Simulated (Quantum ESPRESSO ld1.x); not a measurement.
Cf IV, configuration [Hg] 5f10 6p5 (not the ground configuration). All-electron calculation, scalar-relativistic Kohn-Sham, LDA (Slater exchange, VWN5 correlation), spin-unpolarised, spherical densities, point nucleus. Program: ld1.x of Quantum ESPRESSO 7.5.

X-ray form factor f0, the Fourier transform of the density (f0(0) = 95):

sin(theta)/lambda (1/angstrom)  f0 (electrons)
0.05                                    94.113
0.1                                     91.604
0.15                                    87.874
0.2                                     83.427
0.25                                    78.732
0.3                                     74.127
0.4                                     65.868
0.5                                     59.074
0.6                                     53.479
0.8                                     44.757
1                                       38.257
1.25                                    32.028
1.5                                     27.002
2                                       19.535

Time and hardware: the calculation behind this needed 0.85 s of wall time on one thread (processor not recorded).
